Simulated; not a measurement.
Two members of one family (Oligo(dimethylgermane)), computed with an electronic-structure code in the gas phase. The two geometries come from different levels. Binding counts from free atoms in the multiplicity of their measured ground term, without zero-point energy. The structures are stationary points that may keep the symmetry of their start.

First: [CH3][Ge]([CH3])([CH3])[Ge]([CH3])([CH3])[Ge]([CH3])([CH3])[CH3] (singlet, charge 0, r2SCAN-D4/def2-SVP geometry).

```csv
atom,x (Å),y (Å),z (Å)
C1,1.352,1.123,2.271
Ge2,1.361,1.463,0.334
C3,3.006,0.691,-0.418
C4,1.406,3.409,0.053
Ge5,-0.593,0.469,-0.714
C6,-2.182,1.588,-0.359
C7,-0.340,0.405,-2.671
Ge8,-0.965,-1.775,0.142
C9,0.730,-2.769,0.229
C10,-2.205,-2.777,-1.011
C11,-1.728,-1.699,1.952
H12,2.221,1.605,2.749
H13,1.401,0.043,2.480
H14,0.439,1.521,2.740
H15,3.034,-0.400,-0.270
H16,3.077,0.893,-1.499
H17,3.891,1.128,0.072
H18,1.436,3.653,-1.021
H19,0.517,3.890,0.490
H20,2.301,3.842,0.529
H21,-2.374,1.671,0.722
H22,-2.034,2.601,-0.764
H23,-3.075,1.152,-0.835
H24,0.532,-0.215,-2.936
H25,-0.179,1.417,-3.074
H26,-1.229,-0.023,-3.159
H27,1.434,-2.284,0.923
H28,0.552,-3.797,0.584
H29,1.208,-2.826,-0.761
H30,-3.182,-2.273,-1.075
H31,-2.367,-3.790,-0.606
H32,-1.802,-2.875,-2.031
H33,-1.060,-1.159,2.641
H34,-1.880,-2.718,2.345
H35,-2.703,-1.185,1.946
```

```tsv
level	HOMO (eV)	LUMO (eV)	gap (eV)	binding per atom (eV)
PBE-D4/def2-SVP	-5.36	0.14	5.49	3.88
PBE0-D4/def2-SVP	-6.42	0.88	7.30	3.85
```

Second: [CH3][Ge]([CH3])([CH3])[Ge]([CH3])([CH3])[Ge]([CH3])([CH3])[Ge]([CH3])([CH3])[CH3] (singlet, charge 0, PBE-D4/def2-SVP geometry).

```xyz
44

C     3.785   -0.508   -2.670
Ge    1.848   -0.160   -2.451
C     1.449    1.648   -3.153
C     0.842   -1.485   -3.525
Ge    1.194   -0.319   -0.101
C     1.179   -2.225    0.464
C     2.511    0.638    1.039
Ge   -1.021    0.664    0.232
C    -2.227    0.132   -1.257
C    -0.867    2.645    0.206
Ge   -1.967   -0.076    2.362
C    -0.604    0.046    3.794
C    -3.519    1.043    2.872
C    -2.561   -1.959    2.221
H     4.044   -1.524   -2.309
H     4.074   -0.432   -3.739
H     4.382    0.227   -2.093
H     1.767    1.732   -4.212
H     0.363    1.857   -3.098
H     1.982    2.424   -2.567
H     1.055   -2.515   -3.174
H    -0.249   -1.309   -3.442
H     1.129   -1.415   -4.594
H     2.174   -2.686    0.301
H     0.929   -2.304    1.541
H     0.428   -2.800   -0.114
H     3.520    0.197    0.914
H     2.222    0.564    2.106
H     2.560    1.710    0.763
H    -2.316   -0.971   -1.315
H    -3.240    0.558   -1.109
H    -1.830    0.503   -2.224
H    -0.445    2.986   -0.761
H    -0.205    2.997    1.020
H    -1.865    3.111    0.339
H    -1.035   -0.266    4.767
H     0.259   -0.612    3.569
H    -0.230    1.085    3.895
H    -3.939    0.701    3.841
H    -4.316    0.981    2.105
H    -3.218    2.105    2.976
H    -1.712   -2.619    1.955
H    -2.986   -2.304    3.186
H    -3.341   -2.064    1.441
```

Task: Estimate how these quantities change from the first to the second (second minus first).

Result: 
```
           level  Δ HOMO (eV)  Δ LUMO (eV)  Δ gap (eV)  Δ binding per atom (eV)
 PBE-D4/def2-SVP         0.23        -0.32       -0.55                     0.00
PBE0-D4/def2-SVP         0.27        -0.36       -0.63                     0.00
```

Wall time of the runs: PBE-D4/def2-SVP relaxation (44 atoms), 12 s on one NVIDIA H100 GPU, with 2 threads; PBE-D4/def2-SVP single point (5 runs, 35 to 44 atoms), 3.7 to 57 s each on 2 to 4 threads, plus one NVIDIA H100 GPU for one of the runs; PBE0-D4/def2-SVP single point (5 runs, 35 to 44 atoms), 4.6 s to 2.2 min each on 2 to 4 threads, plus one NVIDIA H100 GPU for one of the runs; r2SCAN-D4/def2-SVP relaxation (35 atoms), 58 s on 4 threads. They ran on 2 to 4 threads of AMD EPYC 7R13 or Arm Neoverse V1, plus one NVIDIA H100 GPU for 3 of the runs. Launch command of the longest: `dft run in.yaml --threads 4 --pin off --events-out ev --progress --plain --max-ram 6963MiB`. This isn't a like-for-like benchmark. The hosts and some GPUs were shared, and the program was a development build.
